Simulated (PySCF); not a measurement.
## Finite-field polarisability of S⁻ (sulfur, charge -1)

[Ne] 3s2 3p5, 2P determinant. Calculation: PySCF 2.14, in aug-cc-pwCVTZ; the non-relativistic Hamiltonian (point nucleus). Frozen: [Ne]. Energy changes in a uniform field (μhartree):

| axis | F (au) | HF | MP2 | CCSD | CCSD(T) |
| --- | --- | --- | --- | --- | --- |
| x | 0.0025 | -98.373 | -105.794 | -105.538 | -107.461 |
| x | 0.005 | -393.612 | -423.339 | -422.334 | -430.035 |
| y | 0.0022 | -104.382 | -114.448 | -113.571 | -116.799 |
| y | 0.0044 | -417.800 | -458.093 | -454.615 | -467.543 |

By symmetry the remaining axis equals y.

Question: Derive α along x at CCSD(T) from the two fields.

Answer: With ΔE = −αF²/2 − γF⁴/24, α = −(16 ΔE(F) − ΔE(2F))/(6F²) = 34.38 bohr³.

Question: And the mean polarisability at each level?

Answer: The components xx, yy, zz at CCSD(T) are 34.38, 48.25, 48.25, the third axis being equal by symmetry to one of the two computed. Means: HF 39.24, MP2 42.80, CCSD 42.53, CCSD(T) 43.63 bohr³.

The polarisability of an anion needs two sets of diffuse s and p functions; this basis lacks them, so these values show the method and not the converged property.
